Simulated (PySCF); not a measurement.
PySCF input (TPSS/def2-TZVPD):

```python
from pyscf import gto, scf, dft

mol = gto.M(
    atom='''
    Ge    0.01086032   -0.00616844    0.41757255
    F     0.63163470    1.16043427   -0.74230093
    F    -0.67024917   -1.13850205   -0.74240146
    ''',
    basis='def2-tzvpd',
    charge=0,
    spin=0,
    verbose=4,
)

mf = dft.RKS(mol, xc='tpss').density_fit(auxbasis='def2-universal-jkfit')
mf.grids.level = 3
mf.conv_tol = 1e-9
mf.max_cycle = 100
mf.max_memory = 1500
mf.kernel()
if not mf.converged:
    mf = mf.newton()
    mf.kernel(mf.make_rdm1())
mf.analyze()
```

Output:

```
PySCF version 2.14.0

[INPUT] verbose = 4
[INPUT] num. atoms = 3
[INPUT] num. electrons = 50
[INPUT] charge = 0
[INPUT] spin (= nelec alpha-beta = 2S) = 0
[INPUT] symmetry False subgroup None
[INPUT] Mole.unit = angstrom
[INPUT] Symbol           X                Y                Z      unit          X                Y                Z       unit  Magmom
[INPUT]  1 Ge     0.010860320000  -0.006168440000   0.417572550000 AA    0.020523030425  -0.011656662216   0.789097756636 Bohr   0.0
[INPUT]  2 F      0.631634700000   1.160434270000  -0.742300930000 AA    1.193616593772   2.192902955860  -1.402745459710 Bohr   0.0
[INPUT]  3 F     -0.670249170000  -1.138502050000  -0.742401460000 AA   -1.266587366517  -2.151457066756  -1.402935433877 Bohr   0.0

nuclear repulsion = 189.576429620646
number of shells = 46
number of NR pGTOs = 216
number of NR cGTOs = 134
basis = def2-tzvpd
ecp = {}

******** <class 'pyscf.df.df_jk.DFRKS'> ********
method = DFRKS
initial guess = minao
damping factor = 0
level_shift factor = 0
DIIS = <class 'pyscf.scf.diis.CDIIS'>
diis_start_cycle = 1
diis_space = 8
diis_damp = 0
SCF conv_tol = 1e-09
SCF conv_tol_grad = None
SCF max_cycles = 100
direct_scf = False
XC library pyscf.dft.libxc version 7.1.2
    S. Lehtola, C. Steigemann, M. J. T. Oliveira, and M. A. L. Marques,  SoftwareX 7, 1–5 (2018)
XC functionals = tpss
    J. Tao, J. P. Perdew, V. N. Staroverov, and G. E. Scuseria,  Phys. Rev. Lett. 91, 146401 (2003)
    J. P. Perdew, J. Tao, V. N. Staroverov, and G. E. Scuseria,  J. Chem. Phys. 120, 6898 (2004)
    J. Tao, J. P. Perdew, V. N. Staroverov, and G. E. Scuseria,  Phys. Rev. Lett. 91, 146401 (2003)
    J. P. Perdew, J. Tao, V. N. Staroverov, and G. E. Scuseria,  J. Chem. Phys. 120, 6898 (2004)
radial grids:
    Treutler-Ahlrichs [JCP 102, 346 (1995); DOI:10.1063/1.469408] (M4) radial grids

becke partition: Becke, JCP 88, 2547 (1988); DOI:10.1063/1.454033
pruning grids: <function nwchem_prune>
grids dens level: 3
symmetrized grids: False
atomic radii adjust function: <function treutler_atomic_radii_adjust>
small_rho_cutoff = 0
Set gradient conv threshold to 3.16228e-05
Initial guess from minao.
tot grids = 49168
init E= -2276.25420807347
  HOMO = -0.289022493877404  LUMO = -0.103161534694578  gap/eV = 5.05753
cycle= 1 E= -2276.64398919894  delta_E= -0.39  |g|= 1.26  |ddm|= 1.41
  HOMO = -0.154366459928267  LUMO = -0.107077747519526  gap/eV = 1.28679
cycle= 2 E= -2274.75113372247  delta_E= 1.89  |g|= 3.52  |ddm|= 2.26
  HOMO = -0.292353920494655  LUMO = -0.120684743451875  gap/eV = 4.67136
cycle= 3 E= -2276.81956253284  delta_E= -2.07  |g|= 0.451  |ddm|= 1.84
[...]
cycle= 11 E= -2276.84837614776  delta_E= -9.09e-12  |g|= 1.46e-06  |ddm|= 6.36e-06
  HOMO = -0.288801547248327  LUMO = -0.125574357516385  gap/eV = 4.44164
Extra cycle  E= -2276.84837614778  delta_E= -1.36e-11  |g|= 3.13e-06  |ddm|= 3.39e-06
converged SCF energy = -2276.84837614778
**** SCF Summaries ****
Total Energy =                       -2276.848376147778254
Nuclear Repulsion Energy =             189.576429620645968
One-electron Energy =                -3550.956174900868518
Two-electron Energy =                 1084.531369132444524
Two-electron Coulomb Energy =         1184.486869270660463
DFT Exchange-Correlation Energy =      -99.955500138215882
HOMO-LUMO gap [eV] =                     4.441638068755656
**** MO energy ****
MO #1   energy= -397.775667861169  occ= 2
MO #2   energy= -49.3477289275344  occ= 2
MO #3   energy= -43.8874042358037  occ= 2
MO #4   energy= -43.8849576676284  occ= 2
MO #5   energy= -43.8840440728455  occ= 2
MO #6   energy= -24.3966056350621  occ= 2
MO #7   energy= -24.3965988474882  occ= 2
MO #8   energy= -6.08476624554805  occ= 2
MO #9   energy= -4.27737769396104  occ= 2
MO #10  energy= -4.27114653505721  occ= 2
MO #11  energy= -4.26773675985179  occ= 2
MO #12  energy= -1.16527488965175  occ= 2
MO #13  energy= -1.16046284278596  occ= 2
MO #14  energy= -1.14950757919546  occ= 2
MO #15  energy= -1.14677105617118  occ= 2
MO #16  energy= -1.14200261196664  occ= 2
MO #17  energy= -1.08401292589304  occ= 2
MO #18  energy= -1.05550556036152  occ= 2
MO #19  energy= -0.504533941259439 occ= 2
MO #20  energy= -0.408577383728509 occ= 2
MO #21  energy= -0.380059425212834 occ= 2
MO #22  energy= -0.378723143854668 occ= 2
MO #23  energy= -0.356784283702013 occ= 2
MO #24  energy= -0.343267032986808 occ= 2
MO #25  energy= -0.288801547248327 occ= 2
MO #26  energy= -0.125574357516385 occ= 0
MO #27  energy= -0.0333543817300278 occ= 0
MO #28  energy= -0.0129563884642243 occ= 0
MO #29  energy= 0.0191551501084601 occ= 0
MO #30  energy= 0.0802179617977513 occ= 0
MO #31  energy= 0.0809661794267447 occ= 0
MO #32  energy= 0.0851677272512123 occ= 0
MO #33  energy= 0.0959355035609699 occ= 0
MO #34  energy= 0.0960202222476532 occ= 0
MO #35  energy= 0.106450860773589  occ= 0
MO #36  energy= 0.117688465606775  occ= 0
MO #37  energy= 0.126235713746007  occ= 0
MO #38  energy= 0.157857527055873  occ= 0
MO #39  energy= 0.169733705965155  occ= 0
MO #40  energy= 0.172272415477585  occ= 0
MO #41  energy= 0.268615829472209  occ= 0
MO #42  energy= 0.299615443463     occ= 0
MO #43  energy= 0.30511359614808   occ= 0
MO #44  energy= 0.324562556623173  occ= 0
MO #45  energy= 0.328111394513997  occ= 0
MO #46  energy= 0.352412478891186  occ= 0
MO #47  energy= 0.377714236081604  occ= 0
MO #48  energy= 0.380087920273124  occ= 0
MO #49  energy= 0.381322789272456  occ= 0
MO #50  energy= 0.431816139097014  occ= 0
MO #51  energy= 0.467635712889481  occ= 0
MO #52  energy= 0.474449851867117  occ= 0
MO #53  energy= 0.49913909078432   occ= 0
MO #54  energy= 0.549538835106989  occ= 0
MO #55  energy= 0.592616886676878  occ= 0
MO #56  energy= 0.608917884925084  occ= 0
MO #57  energy= 0.612143032960637  occ= 0
MO #58  energy= 0.619102416183294  occ= 0
MO #59  energy= 0.619439720783529  occ= 0
MO #60  energy= 0.693389535961343  occ= 0
MO #61  energy= 0.731106922315878  occ= 0
MO #62  energy= 0.758648232434849  occ= 0
MO #63  energy= 0.777541943186535  occ= 0
MO #64  energy= 0.826453388043899  occ= 0
MO #65  energy= 0.943109807525891  occ= 0
MO #66  energy= 0.977795757573847  occ= 0
MO #67  energy= 0.992856936109074  occ= 0
MO #68  energy= 0.993289723775354  occ= 0
MO #69  energy= 1.01791591208355   occ= 0
MO #70  energy= 1.03415117861428   occ= 0
MO #71  energy= 1.03608291985635   occ= 0
MO #72  energy= 1.0856194891536    occ= 0
MO #73  energy= 1.10934337229927   occ= 0
MO #74  energy= 1.13972355195744   occ= 0
MO #75  energy= 1.15120677910443   occ= 0
MO #76  energy= 1.22331556724844   occ= 0
MO #77  energy= 1.23783102845174   occ= 0
MO #78  energy= 1.29280541354953   occ= 0
MO #79  energy= 1.31669402228198   occ= 0
MO #80  energy= 1.40452073390642   occ= 0
MO #81  energy= 1.4327380081707    occ= 0
MO #82  energy= 2.18767749334363   occ= 0
MO #83  energy= 2.21019638870382   occ= 0
MO #84  energy= 2.21771152459748   occ= 0
MO #85  energy= 2.224683945887     occ= 0
MO #86  energy= 2.29761052462775   occ= 0
MO #87  energy= 2.31296892679784   occ= 0
MO #88  energy= 2.3596226453591    occ= 0
MO #89  energy= 2.40259233735191   occ= 0
MO #90  energy= 2.48213853837614   occ= 0
MO #91  energy= 2.53647745459364   occ= 0
MO #92  energy= 2.67365479284296   occ= 0
MO #93  energy= 2.69047246379111   occ= 0
MO #94  energy= 2.71280612992169   occ= 0
MO #95  energy= 2.76231830671874   occ= 0
MO #96  energy= 2.8446508926027    occ= 0
MO #97  energy= 3.25963083393618   occ= 0
MO #98  energy= 3.32413361241011   occ= 0
MO #99  energy= 3.36703627598427   occ= 0
MO #100 energy= 3.36958709593438   occ= 0
MO #101 energy= 3.6162315040031    occ= 0
MO #102 energy= 3.71956618382176   occ= 0
MO #103 energy= 3.72212140040355   occ= 0
MO #104 energy= 3.98872437589319   occ= 0
MO #105 energy= 4.0805439845998    occ= 0
MO #106 energy= 4.09030838937577   occ= 0
MO #107 energy= 4.89038255250369   occ= 0
[...]
```
